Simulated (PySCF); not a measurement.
# Worked example: chemical shift, span and skew from a shielding tensor

Ga(F)(OH)2(OH2) (FGaH₄O₃), SMILES O.[OH][Ga]([OH])[F] (of its parts, which are bonded in the computed structure), neutral, multiplicity 1. Atoms are numbered in the order given.

```xyz
9

Ga     0.1518    -0.1189    -0.1242
F      1.2455     1.2075     0.3295
O      0.6391    -1.7983     0.2430
H      1.4081    -1.8469     0.8252
O     -1.0379     0.2260    -1.4340
H     -1.1244    -0.4682    -2.0980
O     -1.2729     0.6652     1.2098
H     -1.9513     0.8750     0.5401
H     -0.8730     1.5141     1.4664
```

Coordinates come from a B3LYP-D3(BJ)/def2-SVP optimisation. The values are those of a single conformer.

GIAO shieldings from KT2/pcSseg-1 in PySCF, non-relativistic, no solvent. The symmetric part of the tensor of F2 has the principal values 272.1, 328.8, 427.7 ppm. The same nucleus in CFCl3 has σ = 127.1 ppm at this level (PySCF, at its B3LYP-D3(BJ)/def2-TZVP geometry).

Task: Work out the isotropic shielding, the ¹⁹F shift against CFCl3, the span and the skew.

Result: 
σ(iso) = (σ11 + σ22 + σ33)/3 = 342.9 ppm. δ = σ(ref) − σ(iso) = 127.1 − (342.9) = -215.8 ppm.
Span Ω = σ33 − σ11 = 155.6 ppm. Skew κ = 3(σ(iso) − σ22)/Ω = 0.27. Tumbling in solution averages the tensor to δ; in a static solid the shielding alone would spread this spin-1/2 line over Ω.
